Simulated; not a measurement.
All-electron atom: Sg9+ in [Rn] 5f11.

Method: Dirac Kohn-Sham, BLYP, spin-unpolarised, spherical densities, point nucleus; open shells fill j = l - 1/2 first; computed with a radial shooting solver on a logarithmic mesh with Libxc functionals.

Energy parts (eV):
total: -1110460.36
kinetic: 1519513.81
electron-nucleus: -3001681.14
Hartree: 388752.70
exchange-correlation: -17045.73

Orbitals (lengths in bohr, moments of r in powers of bohr; <r^-3> diverges for s and p1/2; r(max) is where P^2 peaks; r(90%) holds 90 % of the orbital's charge):
orbital  occ.  eigenvalue (eV)  <r^-3>       <r^4>  r(90%)    r(max)
1s1/2       2        -166097.1       -   8.678e-08  0.0204  0.006024
2s1/2       2        -32984.19       -  0.00001085  0.0715   0.03827
2p1/2       2        -31910.72       -   5.906e-06  0.0610   0.02593
2p3/2       4        -23912.94   59890  0.00001509  0.0775   0.03693
3s1/2       2        -8795.327       -   0.0003884   0.174    0.1094
3p1/2       2        -8315.934       -   0.0003210   0.167    0.1004
3p3/2       4        -6405.704   15840   0.0006322   0.197    0.1218
3d3/2       4        -5707.574    2859   0.0003853   0.175   0.09255
3d5/2       6        -5360.817    1995   0.0004606   0.183   0.09794
4s1/2       2        -2530.584       -    0.007412   0.361    0.2425
4p1/2       2        -2307.792       -    0.007303   0.361    0.2375
4p3/2       4        -1775.527    4518     0.01317   0.418    0.2774
4d3/2       4        -1441.978   788.9     0.01278   0.416    0.2635
4d5/2       6        -1351.633   532.2     0.01481   0.432    0.2741
4f5/2       6        -912.6436   141.9     0.01280   0.418    0.2261
4f7/2       8        -886.6997   129.9     0.01372   0.425    0.2306
5s1/2       2        -721.8639       -      0.1125   0.710    0.4872
5p1/2       2        -627.0366       -      0.1266   0.732    0.4950
5p3/2       4        -480.5777    1239      0.2278   0.848    0.5714
5d3/2       4        -345.7386   192.1      0.3161   0.923    0.5961
5d5/2       6        -324.2116   127.2      0.3692   0.960    0.6185
6s1/2       2        -221.1914       -       1.928    1.44    0.9766
6p1/2       2        -188.2347       -       2.554    1.55     1.032
5f5/2       6        -168.1414   23.77      0.8874    1.20    0.6843
5f7/2       5        -163.9405   21.44      0.9620    1.23    0.6972
6p3/2       4        -156.3440   266.4       4.605    1.80     1.202

The highest occupied level is 6p3/2 at -156.34 eV. The density falls to 0.001 e/bohr^3 at r = 2.59 bohr. Summed over all electrons, <r^2> = 31.42 bohr^2, which gives a Langevin (diamagnetic) susceptibility term of -24.9 x 10^-6 cm^3/mol.

Time and hardware: the run behind this took 0.2 s of wall time on one thread (processor not recorded).
